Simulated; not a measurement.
Reaction (cleavage of the Si–Al bond): `C[SiH2][Al]1[CH2][SiH2]1` + `OC(F)(F)F` → `C[SiH2]OC(F)(F)F` + `[CH2]1[AlH][SiH2]1`

Gas-phase electronic energies from the program, PBE0-D4/def2-TZVP geometries. CCSD(T)/CBS is the MP2 limit (def2-TZVPP, def2-QZVPP) plus CCSD(T) − MP2 in def2-TZVPP, frozen cores. Functionals use def2-TZVPP. Each species was taken in one conformer, which may not be the lowest.

```
             level  ΔE (kJ/mol)
         r2SCAN-D4        -77.3
           PBE0-D4        -64.6
           ωB97X-V        -85.7
            r2SCAN        -76.9
              PBE0        -63.2
     HF/def2-QZVPP       -105.1
SCS-MP2/def2-QZVPP        -92.9
     MP2/CBS(def2)        -90.1
```

Q: What does CCSD(T)/CBS give? (An estimate is asked.)

A: The calculation gave: -82.8 kJ/mol. The listed levels differ from it by 5.5, 18.2, -2.9, 5.9, 19.6, -22.3, -10.1, -7.3 kJ/mol.

Largest T1 diagnostic among the species: 0.013.

From PBE to PBE0 (25 % exact exchange), in def2-TZVPP and without D4, ΔE moves by −7.1 kJ/mol. In def2-TZVPP, CCSD(T) changes the Hartree–Fock value by +23.2 kJ/mol (the triples alone add +3.7 kJ/mol) and MP2 changes it by +15.9 kJ/mol.

CCSD(T)/CBS has its own doubt, a few kJ/mol and more with outer-core shells, so smaller differences from it don't rank the levels.

Wall times of runs on species here (6 to 14 atoms): PBE0-D4/def2-TZVPP single point (4 runs), 1.6 to 9.5 s each on 2 to 4 threads, plus one NVIDIA H100 GPU for one of the runs; PBE0-D4/def2-TZVP vibrational analysis (2 runs), 60 to 74 s each on 2 threads. The processor was Arm Neoverse V1 (where recorded). Some hosts and some GPUs were shared with other jobs. The program was a development build.
